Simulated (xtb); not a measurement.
xtb input (GFN2-xTB):

```bash
xtb mol.xyz --gfn 2 --sp --chrg 0 --uhf 0
```
mol.xyz:
```
2

Be    -0.00000000    -0.00000000    -1.30998949
Be     0.00000000     0.00000000     1.30998949
```

Output:

```
           -------------------------------------------------
          |                Calculation Setup                |
           -------------------------------------------------

molecular fragmentation (1/2 indicates fragments):
12
# atoms in fragment 1/2:     1     1
 fragment masses (1/2) :        9.01        9.01
CMA distance (Bohr)    :   4.951
constraining FC (au)   :  0.0500

           -------------------------------------------------
          |                 G F N 2 - x T B                 |
           -------------------------------------------------

        Reference                      10.1021/acs.jctc.8b01176
      * Hamiltonian:
        H0-scaling (s, p, d)           1.850000    2.230000    2.230000
        zeta-weighting                 0.500000
      * Dispersion:
        s8                             2.700000
        a1                             0.520000
        a2                             5.000000
        s9                             5.000000
      * Repulsion:
        kExp                           1.500000    1.000000
        rExp                           1.000000
      * Coulomb:
        alpha                          2.000000
        third order                    shell-resolved
        anisotropic                    true
        a3                             3.000000
        a5                             4.000000
        cn-shift                       1.200000
        cn-exp                         4.000000
        max-rad                        5.000000

          ...................................................
          :                      SETUP                      :
          :.................................................:
          :  # basis functions                   8          :
          :  # atomic orbitals                   8          :
          :  # shells                            4          :
          :  # electrons                         4          :
          :  max. iterations                   250          :
          :  Hamiltonian                  GFN2-xTB          :
          :  restarted?                      false          :
          :  GBSA solvation                  false          :
          :  PC potential                    false          :
          :  electronic temp.          300.0000000     K    :
          :  accuracy                    1.0000000          :
          :  -> integral cutoff          0.2500000E+02      :
          :  -> integral neglect         0.1000000E-07      :
          :  -> SCF convergence          0.1000000E-05 Eh   :
          :  -> wf. convergence          0.1000000E-03 e    :
          :  Broyden damping             0.4000000          :
          :  net charge                          0          :
          :  unpaired electrons                  0          :
          ...................................................

 iter      E             dE          RMSdq      gap      omega  full diag
   1     -1.1424006 -0.114240E+01  0.199E+01    2.93       0.0  T
   2     -1.1432518 -0.851139E-03  0.139E+01    3.01       1.0  T
   3     -1.1439649 -0.713182E-03  0.569E-01    3.14       1.0  T
   4     -1.1439675 -0.256332E-05  0.426E-01    3.13       1.0  T
   5     -1.1439687 -0.117589E-05  0.671E-02    3.13       1.1  T
   6     -1.1439687 -0.359957E-07  0.797E-02    3.13       1.0  T
   7     -1.1439687 -0.325151E-07  0.146E-03    3.13      48.5  T
   8     -1.1439687 -0.997780E-11  0.115E-07    3.13  100000.0  T
   9     -1.1439687  0.888178E-15  0.299E-09    3.13  100000.0  T

   *** convergence criteria satisfied after 9 iterations ***

         #    Occupation            Energy/Eh            Energy/eV
      -------------------------------------------------------------
         1        2.0000           -0.2399337              -6.5289
         2        2.0000           -0.1670567              -4.5458 (HOMO)
         3                         -0.0521412              -1.4188 (LUMO)
         4                         -0.0493994              -1.3442
         5                         -0.0493994              -1.3442
         6                          0.0129001               0.3510
         7                          0.0129001               0.3510
         8                          0.2427776               6.6063
      -------------------------------------------------------------
                  HL-Gap            0.1149155 Eh            3.1270 eV
             Fermi-level           -0.1095989 Eh           -2.9823 eV

 SCC (total)                   0 d,  0 h,  0 min,  0.001 sec
 SCC setup                      ...        0 min,  0.000 sec (  6.557%)
 Dispersion                     ...        0 min,  0.000 sec (  1.689%)
 classical contributions        ...        0 min,  0.000 sec (  1.114%)
 integral evaluation            ...        0 min,  0.000 sec ( 10.309%)
 iterations                     ...        0 min,  0.001 sec ( 61.655%)
 molecular gradient             ...        0 min,  0.000 sec ( 11.970%)
 printout                       ...        0 min,  0.000 sec (  6.176%)

         :::::::::::::::::::::::::::::::::::::::::::::::::::::
         ::                     SUMMARY                     ::
         :::::::::::::::::::::::::::::::::::::::::::::::::::::
         :: total energy              -1.143853860425 Eh    ::
         :: gradient norm              0.011658730879 Eh/a0 ::
         :: HOMO-LUMO gap              3.127008720518 eV    ::
         ::.................................................::
         :: SCC energy                -1.143968749274 Eh    ::
         :: -> isotropic ES            0.000164190925 Eh    ::
         :: -> anisotropic ES          0.000337071926 Eh    ::
         :: -> anisotropic XC         -0.009461493396 Eh    ::
         :: -> dispersion             -0.001677290055 Eh    ::
         :: repulsion energy           0.000114888849 Eh    ::
         :: add. restraining           0.000000000000 Eh    ::
         :: total charge              -0.000000000000 e     ::
         :::::::::::::::::::::::::::::::::::::::::::::::::::::

           -------------------------------------------------
          |                Property Printout                |
           -------------------------------------------------

    * Orbital Energies and Occupations

         #    Occupation            Energy/Eh            Energy/eV
      -------------------------------------------------------------
         1        2.0000           -0.2399337              -6.5289
         2        2.0000           -0.1670567              -4.5458 (HOMO)
         3                         -0.0521412              -1.4188 (LUMO)
         4                         -0.0493994              -1.3442
         5                         -0.0493994              -1.3442
         6                          0.0129001               0.3510
         7                          0.0129001               0.3510
         8                          0.2427776               6.6063
      -------------------------------------------------------------
                  HL-Gap            0.1149155 Eh            3.1270 eV
             Fermi-level           -0.1095989 Eh           -2.9823 eV

     #   Z          covCN         q      C6AA      α(0)
     1   4 Be       0.310     0.000   236.940    41.099
     2   4 Be       0.310    -0.000   236.940    41.099

 Mol. C6AA /au·bohr⁶  :        947.758989
 Mol. C8AA /au·bohr⁸  :      42227.496514
 Mol. α(0) /au        :         82.198879

Wiberg/Mayer (AO) data.
largest (>0.10) Wiberg bond orders for each atom

 ---------------------------------------------------------------------------
     #   Z sym  total        # sym  WBO       # sym  WBO       # sym  WBO
 ---------------------------------------------------------------------------
     1   4 Be   0.804 --     2 Be   0.804
Note: The following floating-point exceptions are signalling: IEEE_UNDERFLOW_FLAG IEEE_DENORMAL
normal termination of xtb
     2   4 Be   0.804 --     1 Be   0.804
 ---------------------------------------------------------------------------

Topologies differ in total number of bonds
Writing topology from bond orders to xtbtopo.mol

molecular dipole:
                 x           y           z       tot (Debye)
 q only:        0.000       0.000      -0.000
   full:       -0.000      -0.000      -0.000       0.000
molecular quadrupole (traceless):
                xx          xy          yy          xz          yz          zz
 q only:        0.000       0.000       0.000       0.000       0.000      -0.000
  q+dip:        1.905       0.000       1.905      -0.000      -0.000      -3.811
   full:        3.991       0.000       3.991      -0.000       0.000      -7.982

           -------------------------------------------------
          | TOTAL ENERGY               -1.143853860425 Eh   |
          | GRADIENT NORM               0.011658730879 Eh/α |
          | HOMO-LUMO GAP               3.127008720518 eV   |
           -------------------------------------------------

------------------------------------------------------------------------
------------------------------------------------------------------------
 total:
 SCF:
```
